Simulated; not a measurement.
`C[CH](C)[Ga]([CH3])[Cl]` + HI → `[CH3][Ga]([Cl])[I]` + `CCC`  (ligand exchange at a Ga–C bond)

Program: an electronic-structure code. Geometries: PBE0-D4/def2-TZVP. ΔE: electronic, gas phase. CCSD(T)/CBS is the MP2 limit (def2-TZVPP, def2-QZVPP) plus CCSD(T) − MP2 in def2-TZVPP, frozen cores. DFT in def2-TZVPP. B3LYP here is the variant with VWN-RPA as its local correlation; programs differ in this. Elements past krypton have def2 core potentials. For Ga, I outer-core shells are correlated without core-valence functions, which leaves a few kJ/mol of doubt a bond. Scalar relativity is left out up to krypton. One conformer a species, not always the lowest.

`C[CH](C)[Ga]([CH3])[Cl]`:

Cartesian coordinates in Å:
```
C 1.239 0.567 1.058
C 0.185 0.932 0.019
C 0.809 1.430 -1.280
Ga -1.090 -0.546 -0.299
C -1.388 -2.257 0.605
Cl -2.443 -0.196 -1.969
H 0.798 0.252 2.007
H 1.894 1.421 1.268
H 1.881 -0.248 0.710
H -0.441 1.739 0.424
H 0.053 1.704 -2.019
H 1.454 0.671 -1.734
H 1.435 2.311 -1.096
H -2.396 -2.275 1.026
H -0.667 -2.435 1.403
H -1.324 -3.070 -0.123
```

HI:

Cartesian coordinates in Å:
```
I -0.350 0.564 0.456
H 0.350 -0.564 -0.456
```

`[CH3][Ga]([Cl])[I]`:

Z-matrix (Å, degrees):
```
C
Ga 1 1.948
H 1 1.091 2 109.6
H 1 1.092 2 109.1 3 118.3
H 1 1.089 2 110.4 3 -121.3
Cl 2 2.143 1 121.7 3 129.1
I 2 2.481 1 123.6 3 -51.2
```

`CCC`:

```xyz
11

C     0.200   -0.901   -0.894
C    -0.457    0.315   -0.263
C     0.138    0.668    1.089
H     0.094   -1.782   -0.255
H     1.271   -0.734   -1.046
H    -0.240   -1.140   -1.865
H    -0.365    1.172   -0.938
H    -1.532    0.133   -0.153
H    -0.346    1.543    1.528
H     1.206    0.887    1.003
H     0.030   -0.161    1.795
```

Q: Is it downhill or uphill in electronic energy at CCSD(T)/CBS, and by how much? (Estimate.)

A: Computed: Downhill: ΔE = -152.7 kJ/mol.

Q: What do these levels give: BLYP-D4, B3LYP-D4, ωB97M-V, r2SCAN, HF/def2-SVP, CCSD/def2-SVP, HF/def2-TZVPP, SCS-MP2/def2-TZVPP, CCSD/def2-TZVPP, HF/def2-QZVPP, HF/CBS(def2), MP2/CBS(def2)? (An estimate is asked.)

A: Computed: BLYP-D4 -149.7, B3LYP-D4 -156.6, ωB97M-V -154.8, r2SCAN -161.9, HF/def2-SVP -184.5, CCSD/def2-SVP -162.3, HF/def2-TZVPP -186.7, SCS-MP2/def2-TZVPP -157.4, CCSD/def2-TZVPP -154.1, HF/def2-QZVPP -186.5, HF/CBS(def2) -186.5, MP2/CBS(def2) -157.9 kJ/mol.

Largest T1 diagnostic among the species: 0.010.

In def2-TZVPP, CCSD(T) changes the Hartree–Fock value by +35.4 kJ/mol (the triples alone add +2.9 kJ/mol) and MP2 changes it by +30.2 kJ/mol. From PBE to PBE0 (25 % exact exchange), in def2-TZVPP and without D4, ΔE moves by −6.5 kJ/mol. At CCSD(T), def2-SVP lies −7.1 kJ/mol from the extrapolated value and def2-TZVPP +1.5 kJ/mol.

Wall times of runs on species here (2 to 16 atoms): BLYP-D4/def2-TZVPP single point (4 runs), 0.3 to 4.9 s each on 2 to 3 threads, plus one NVIDIA H100 GPU for one of the runs; CCSD(T)/def2-SVP single point (4 runs), 0.35 to 12 s each on 2 to 3 threads, plus one NVIDIA H100 GPU for one of the runs; B3LYP-D4/def2-TZVPP single point (4 runs), 0.4 to 15 s each on 2 to 3 threads, plus one NVIDIA H100 GPU for one of the runs; wB97M-V/def2-TZVPP single point (4 runs), 1.2 to 26 s each on 2 to 3 threads, plus one NVIDIA H100 GPU for one of the runs; MP2/def2-QZVPP single point (3 runs), 4.1 to 22 s each on 2 to 3 threads, plus one NVIDIA H100 GPU for 2 of the runs; PBE0-D4/def2-TZVP vibrational analysis (4 runs), 3.6 s to 4.1 min each on 2 to 3 threads, plus one NVIDIA H100 GPU for one of the runs. The processor wasn't recorded. Some GPUs were shared, and the program was a development build.
